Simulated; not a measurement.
Results of a calculation; reference values are marked as such.
Zr III, configuration [Kr] 4d2.

Level of theory: Dirac Kohn-Sham, PW91, spin-unpolarised, spherical densities, finite nucleus; open shells fill j = l - 1/2 first; Fermi nuclear charge, rms radius 4.2694 fm (a radial shooting solver on a logarithmic mesh with Libxc functionals).

Energy parts (eV):
total: -97929.356
kinetic: 101199.598
electron-nucleus: -235766.938
Hartree: 39751.718
exchange-correlation: -3113.735

Orbitals (lengths in bohr, moments of r in powers of bohr; <r^-3> diverges for s and p1/2):
1s1/2: occ. 2; eigenvalue (eV) -17834.14; <r^4> 8.870e-06; <1/r> 41.26; <r> 0.03706; small-component weight 2.12e-02
2s1/2: occ. 2; eigenvalue (eV) -2483.205; <r^4> 0.001672; <1/r> 9.341; <r> 0.1623; small-component weight 4.31e-03
2p1/2: occ. 2; eigenvalue (eV) -2274.668; <r^4> 0.001120; <1/r> 9.316; <r> 0.1386; small-component weight 4.31e-03
2p3/2: occ. 4; eigenvalue (eV) -2188.763; <r^4> 0.001241; <1/r> 8.913; <r^-3> 2036; <r> 0.1430; small-component weight 4.18e-03
3s1/2: occ. 2; eigenvalue (eV) -419.0596; <r^4> 0.09057; <1/r> 3.160; <r> 0.4583; small-component weight 1.12e-03
3p1/2: occ. 2; eigenvalue (eV) -341.4031; <r^4> 0.09611; <1/r> 3.056; <r> 0.4549; small-component weight 1.07e-03
3p3/2: occ. 4; eigenvalue (eV) -327.7243; <r^4> 0.1049; <1/r> 2.959; <r^-3> 328.0; <r> 0.4654; small-component weight 1.03e-03
3d3/2: occ. 4; eigenvalue (eV) -190.7195; <r^4> 0.1196; <1/r> 2.756; <r^-3> 46.48; <r> 0.4504; small-component weight 9.16e-04
3d5/2: occ. 6; eigenvalue (eV) -188.2208; <r^4> 0.1232; <1/r> 2.731; <r^-3> 44.51; <r> 0.4540; small-component weight 9.06e-04
4s1/2: occ. 2; eigenvalue (eV) -68.9795; <r^4> 4.220; <1/r> 1.121; <r> 1.212; small-component weight 2.36e-04
4p1/2: occ. 2; eigenvalue (eV) -48.1374; <r^4> 6.801; <1/r> 0.9988; <r> 1.343; small-component weight 1.93e-04
4p3/2: occ. 4; eigenvalue (eV) -46.3508; <r^4> 7.434; <1/r> 0.9725; <r^-3> 42.95; <r> 1.373; small-component weight 1.86e-04
4d3/2: occ. 2; eigenvalue (eV) -17.4050; <r^4> 42.70; <1/r> 0.6603; <r^-3> 2.989; <r> 2.002; small-component weight 9.24e-05
4d5/2: occ. 0; eigenvalue (eV) -17.2494; <r^4> 44.00; <1/r> 0.6547; <r^-3> 2.851; <r> 2.018; small-component weight 9.11e-05
5s1/2: occ. 0; eigenvalue (eV) -16.0774; <r^4> 195.6; <1/r> 0.4024; <r> 3.210; small-component weight 4.14e-05
5p1/2: occ. 0; eigenvalue (eV) -11.9087; <r^4> 379.5; <1/r> 0.3367; <r> 3.798; small-component weight 3.03e-05
5p3/2: occ. 0; eigenvalue (eV) -11.6910; <r^4> 402.7; <1/r> 0.3307; <r^-3> 5.276; <r> 3.860; small-component weight 2.96e-05

The highest occupied level is 4d3/2 at -17.405 eV. Summed over all electrons, <r^2> = 30.34 bohr^2, which gives a Langevin (diamagnetic) susceptibility term of -24 x 10^-6 cm^3/mol. The electron density at the nucleus is 7.474e+04 e/bohr^3.

Run time: the calculation behind this took 0.09 s of wall time on one thread (processor not recorded).
